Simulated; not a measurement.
The numbers below are computed, except where a source is named.
Pu4+, 90 electrons, occupied as [Rn] 5f4. Level of theory: scalar-relativistic Kohn-Sham, PBE, spin-polarised, spherical densities, finite nucleus; open shells are filled with parallel spins first (spin-orbit coupling, left out, can overturn this in heavy ions); Fermi nuclear charge, rms radius 5.8948 fm (a radial shooting solver on a logarithmic mesh with Libxc functionals).

Normalised radial functions P(r) = r R(r), r in bohr:

r,5d down,6s down
0.001721,0.0001,0.0996
0.002296,0.0003,0.1142
0.003087,0.0006,0.1276
0.004117,0.0012,0.1364
0.005535,0.0027,0.1366
0.007383,0.0056,0.1227
0.009926,0.0119,0.0877
0.01324,0.0242,0.0291
0.0178,0.0488,-0.0541
0.02374,0.0925,-0.1415
0.03192,0.1680,-0.2015
0.04257,0.2766,-0.1810
0.05723,0.4091,-0.0444
0.07633,0.5018,0.1604
0.1026,0.4503,0.2885
0.1369,0.1586,0.1573
0.184,-0.3366,-0.2034
0.2455,-0.6990,-0.4004
0.3274,-0.5466,-0.1013
0.4402,0.1995,0.4537
0.5871,1.0018,0.5096
0.7893,1.2766,-0.1661
1.053,0.9421,-0.8782
1.415,0.4368,-1.0001
1.888,0.1299,-0.6238
2.538,0.0210,-0.2206
3.385,0.0018,-0.0439
4.551,0.0001,-0.0038

5d down: eigenvalue -148.32 eV, 2 radial nodes at r = 0.152, 0.412 bohr, <r> = 0.837 bohr, 90 % of the charge inside 1.22 bohr. 6s down: eigenvalue -88.152 eV, 5 radial nodes at r = 0.0148, 0.0611, 0.157, 0.345, 0.745 bohr, <r> = 1.38 bohr, 90 % of the charge inside 1.96 bohr.

Timing: the calculation behind this took 0.32 s (wall time) on one thread (processor not recorded).
